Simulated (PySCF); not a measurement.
## Ions at one geometry of [AcCl2]+

PySCF 2.14.0, RKS PBE0, Ac Stuttgart RSC 1997 with ECP60, Cl def2-SVP; non-relativistic Hamiltonian with scalar-relativistic core potentials where named; density fitting; no spin-orbit coupling; singlets restricted, open shells unrestricted. The geometry is relaxed for charge +1, singlet, vacuum:

```xyz
3

Ac    0.0000    0.0000   -0.5046
Cl    2.0993    0.0000    0.9820
Cl   -2.0993    0.0000    0.9820
```

Energies count from the relaxed state; an electron taken off or put on is at rest in vacuum. Charges and spins are Mulliken's.

| state | energy (eV) | spin squared | charge on Ac1 (e) | spin on Ac1 (e) | dipole about the centre of mass (D) |
| --- | --- | --- | --- | --- | --- |
| charge +1, singlet, vacuum | 0.00 | 0.00 | 1.31 | 0.00 | 7.08 |
| charge +2, doublet, vacuum | 15.46 | 0.76 | 1.69 | -0.06 | 3.44 |

Q: What does the state charge 0, doublet, vacuum give?

A: energy (eV) -5.98, spin squared 0.75, charge on Ac1 (e) 0.51, spin on Ac1 (e) 1.02, dipole about the centre of mass (D) 4.64.

With an electron taken off (doublet) the charges change, summed by element, by Ac +0.38 e, Cl +0.62 e. The vertical ionisation energy is 15.46 eV, against −ε(HOMO) = 13.31 eV of the relaxed state. The level lies 2.1 eV too high, as is usual for semilocal functionals and global hybrids, which keep a self-interaction error.

With an electron put on (doublet) the charges change, summed by element, by Ac -0.80 e, Cl -0.20 e. The vertical electron affinity is 5.98 eV, against −ε(LUMO) = 7.44 eV of the relaxed state.

Open shells may have lower solutions than those found.

Cost: 4 timed runs behind this (inputs of 3 atoms) needed 7.3 to 96 s of wall time each, on 2 threads of Intel Xeon Platinum 8259CL (Skylake/Cascade Lake). The hosts were shared with other jobs, which can slow a run.
